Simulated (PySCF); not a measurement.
Molecule: `[Se]=C=[Se]`, CSe2.

Bonds (- single, = double, # triple, : aromatic): Se1=C2 1.691 Å, C2=Se3 1.691 Å.

Geometry PBE0-D3(BJ)/def2-SVP throughout; GIAO in PySCF, gas phase, one conformer, non-relativistic; equivalent atoms averaged; basis pcSseg-2.

**Question.** How do the absolute shieldings σ depend on the functional? (ppm; last column core-seconds on shared hosts with different chips, so compare them loosely; the GGAs took longer than the global hybrids here, which isn't the general rule, and the cause wasn't traced)

**Answer.** 
| functional | kind | Se1/Se3 | C2 | core-s |
| --- | --- | --- | --- | --- |
| HF | Hartree–Fock | 1543.9 | -133.9 | 5.6 |
| LDA | LDA | 1477.3 | -60.8 | 9.6 |
| PBE | GGA | 1513.7 | -56.0 | 11 |
| BLYP | GGA | 1481.8 | -66.9 | 11 |
| BP86 | GGA | 1500.1 | -57.4 | 11 |
| OPBE | GGA | 1550.7 | -38.3 | 10 |
| KT2 | GGA | 1565.3 | -43.4 | 10 |
| KT3 | GGA | 1561.8 | -41.7 | 10 |
| B97-D | GGA | 1495.5 | -52.6 | 10 |
| B3LYP | global hybrid | 1483.7 | -82.5 | 6.9 |
| PBE0 | global hybrid | 1518.1 | -75.0 | 7 |
| mPW1PW91 | global hybrid | 1506.3 | -77.2 | 9 |
| WP04 | global hybrid | 1410.0 | -87.5 | 6.7 |
| B97-2 | global hybrid | 1511.2 | -68.3 | 6.4 |
| BHandHLYP | global hybrid | 1494.7 | -104.9 | 6.5 |
| CAM-B3LYP | range-separated hybrid | 1465.3 | -102.5 | 9.1 |
| wB97X-D | range-separated hybrid | 1491.6 | -92.9 | 8.9 |
| LC-wPBE | range-separated hybrid | 1465.0 | -109.7 | 12 |

**Question.** Which nucleus moves most, in ppm?

**Answer.** Se1/Se3 (selenium bonded to C): from 1410.0 ppm with WP04 to 1565.3 ppm with KT2. The smallest spread is 95.6 ppm, at C2.

Relativistic effects, spin–orbit coupling among them, are left out; they matter for Se and for the light atoms bonded to it.
